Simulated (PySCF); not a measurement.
AsH6In, neutral, multiplicity 1. Atoms are numbered in the order given.

```xyz
8

In     0.0000     0.0000     1.2119
H      1.5034    -0.8680     1.3391
H      0.0000     1.7359     1.3391
H     -1.5034    -0.8680     1.3391
As     0.0000     0.0000    -1.6952
H      1.1276     0.6510    -2.4871
H     -1.1276     0.6510    -2.4871
H      0.0000    -1.3020    -2.4871
```
Charge 0, spin multiplicity 1.

Coordinates come from a PBE-D3(BJ)/def2-TZVP optimisation. The def2 effective core potentials stand for the cores of In; spin–orbit coupling is left out.

All values below come from TDDFT-LC-ωPBE/def2-SVPD in PySCF 2.14.0.

Vertical excitations; the highest root listed may be one member of a degenerate set. The molecule is in vacuum. State labels are in the subgroup Cs.

Q: List the lowest excited states. (Estimate from the structure and the level; the computed values follow.)

A: 
| state | symmetry | energy (eV) | λ (nm) | f | main pairs |
|---|---|---|---|---|---|
| S1 | A' | 6.36 | 195 | 0.001 | HOMO→LUMO (degenerate set) |
| S2 | A" | 6.36 | 195 | 0.001 | HOMO−1→LUMO (degenerate set) |
| S3 | A' | 7.55 | 164 | 0.478 | HOMO−2→LUMO 80 % |
| S4 | A" | 7.56 | 164 | 0.033 | HOMO−2→LUMO+2, HOMO−1→LUMO+1 (degenerate set) |
| S5 | A' | 7.56 | 164 | 0.034 | HOMO−2→LUMO+3, HOMO→LUMO+1 (degenerate set) |
| S6 | A" | 7.66 | 162 | 0.189 | HOMO−1→LUMO+1, HOMO−2→LUMO+2 (degenerate set) |
| S7 | A' | 7.66 | 162 | 0.189 | HOMO→LUMO+1, HOMO−2→LUMO+3 (degenerate set) |
| S8 | A" | 7.84 | 158 | 0.000 | HOMO→LUMO+5 31 %, HOMO−1→LUMO+6 31 %, HOMO−1→LUMO+3 16 %, HOMO→LUMO+2 16 % |
| S9 | A" | 8.10 | 153 | 0.101 | HOMO→LUMO+2, HOMO−1→LUMO+3, HOMO−1→LUMO+1 (degenerate set) |
| S10 | A' | 8.10 | 153 | 0.101 | HOMO−1→LUMO+2, HOMO→LUMO+3, HOMO→LUMO+1 (degenerate set) |
| T1 | A' | 5.84 | 212 | 0 | HOMO→LUMO (degenerate set) |
| T2 | A" | 5.84 | 212 | 0 | HOMO−1→LUMO (degenerate set) |
| T3 | A" | 6.33 | 196 | 0 | HOMO−2→LUMO+2 (degenerate set) |
| T4 | A' | 6.33 | 196 | 0 | HOMO−2→LUMO+3 (degenerate set) |
Triplets are in the Tamm–Dancoff approximation, which puts them higher than full response would, so one can lie above its singlet here.
